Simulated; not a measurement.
All-electron atom: In in [Kr] 4d10 5s2 5p1 (the NIST ground configuration). All-electron calculation, Dirac Kohn-Sham, PBE, spin-unpolarised, spherical densities, point nucleus; open shells are shared between the two j in proportion to 2j + 1. Program: a radial shooting solver on a logarithmic mesh with Libxc functionals.

Normalised radial functions P(r) = r R(r) (large component), r in bohr:

```
   r/bohr * 5p3/2 (the largest magnitude, 0.531, reaches the edge; | marks zero)
 0.002932                             *
 0.004625                             *
 0.007239                             *
  0.01133                             |*
  0.01788                             |*
  0.02798                             | *
   0.0438                             |   *
   0.0691                             |    *
   0.1082                             | *
   0.1693                          *  |
   0.2671                      *      |
    0.418                             *
   0.6543                             |          *
    1.032                             |   *
    1.616              *              |
    2.529  *                          |
     3.99     *                       |
    6.245                *            |
    9.775                          *  |
```

5p3/2: eigenvalue -2.427 eV, 3 radial nodes at r = 0.133, 0.411, 1.15 bohr, <r> = 3.81 bohr, 90 % of the charge inside 5.99 bohr.

Time and hardware: the calculation behind this needed 0.13 s on one thread (processor not recorded).
